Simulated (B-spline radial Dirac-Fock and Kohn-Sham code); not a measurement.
**Compton profile of Ac¹⁴⁺**

System: Ac¹⁴⁺ in the configuration [Xe] 4f14 5d7.

The run's input, task.json:

```json
{"items": [{
  "Z": 89,
  "q": 14,
  "cfg": [[1, 0, 2], [2, 0, 2], [2, 1, 6], [3, 0, 2], [3, 1, 6], [3, 2, 10], [4, 0, 2], [4, 1, 6], [4, 2, 10], [4, 3, 14], [5, 0, 2], [5, 1, 6], [5, 2, 7]],
  "A": 227,
  "rrms": 5.6697,
  "do": ["scatter"],
  "s": [0.0, 0.04, 0.05, 0.06, 0.08, 0.09, 0.11, 0.13, 0.16, 0.19, 0.23, 0.28, 0.33, 0.4, 0.48, 0.58, 0.69, 0.83, 1.0, 1.2, 1.45, 1.74, 2.09],
  "pz": [0, 0.1, 0.2, 0.3, 0.4, 0.5, 0.6, 0.8, 1.0, 1.2, 1.4, 1.6, 1.8, 2.0, 2.5, 3.0, 4.0, 5.0, 7.0, 10.0, 15.0, 20.0, 30.0, 40.0, 60.0, 100.0],
  "hv_scatter": [1000, 2000, 5000, 8047.8, 10000, 20000, 30000, 50000]
}]}
```

Command: `python xray_run.py task.json out`

Level of theory: the impulse approximation on Dirac-Fock densities; a B-spline atomic structure program. pz is in atomic units of momentum; subshell profiles are per electron, for a selection of subshells; open shells are spread over both j values by their weights.

```csv
pz,J total,J 3d5/2,J 5p3/2,J 5d3/2,J 5d5/2
1.4,4.965,0.0262,0.155,0.140,0.143
1.6,4.824,0.0262,0.144,0.137,0.139
1.8,4.662,0.0262,0.131,0.132,0.134
2,4.483,0.0262,0.117,0.126,0.128
2.5,3.995,0.0262,0.0792,0.104,0.104
3,3.518,0.0262,0.0479,0.0773,0.0752
4,2.804,0.0262,0.0175,0.0314,0.0290
5,2.377,0.0261,0.0136,0.0111,0.0102
7,1.744,0.0257,0.00961,0.00647,0.00665
10,1.031,0.0238,0.00192,0.00346,0.00321
15,0.5096,0.0171,0.00120,0.000510,0.000496
20,0.2904,0.00994,0.000422,0.000424,0.000434
30,0.1159,0.00246,8.96e-05,0.000180,0.000165
40,0.05538,0.000566,7.46e-05,4.80e-05,4.04e-05
60,0.01810,4.03e-05,2.03e-05,3.90e-06,2.84e-06
100,0.004177,< 1e-6,1.36e-06,< 1e-6,< 1e-6
```

Question: What is the peak value J(0), and which subshell contributes most to it?

Answer: J(0) = 5.388. The 5p3/2 subshell gives the largest part, 13 %.

Mean momentum ⟨p⟩ by subshell (a.u.): 1s1/2 105, 2s1/2 37.2, 2p1/2 48.4, 2p3/2 39.8, 3s1/2 18.5, 3p1/2 22.1, 3p3/2 19.5, 3d3/2 23.4, 3d5/2 22.6, 4s1/2 9.86, 4p1/2 11.1, 4p3/2 10.0, 4d3/2 11.2, 4d5/2 10.9, 4f5/2 11.8, 4f7/2 11.7, 5s1/2 4.90, 5p1/2 5.30, 5p3/2 4.86, 5d3/2 5.06, 5d5/2 4.93.

Values without a named source are computed, but for edge energies of neutral atoms, which are taken from tables.
